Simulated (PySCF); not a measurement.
## Es(86+): fine-structure interval

Es(86+) [Ne] 3s2 3p1 [3p1/2^1, M_J = 1/2] → Es(86+) [Ne] 3s2 3p1 [3p3/2^1, M_J = 3/2], as a difference of total energies. All numbers are calculated (PySCF 2.14, the two-component X2C-1e Hamiltonian, in an uncontracted even-tempered set (17 s from 38 bohr⁻², ratio 2.4; 15 p from 50 bohr⁻², ratio 2.4; 4 d from 160 bohr⁻², ratio 2.6; 4 f from 240 bohr⁻², ratio 2.6)). Correlated levels: 1s2 frozen; the 50 highest virtual spinors dropped. "Screened" scales the spin-orbit matrix elements by Boettger's factors to mimic the two-electron term; Breit and QED terms are absent.

```csv
method,fine-structure interval (cm⁻¹)
GHF (screened spin-orbit),12524000
GMP2 (screened spin-orbit),12513000
GHF (bare spin-orbit),12849000
```
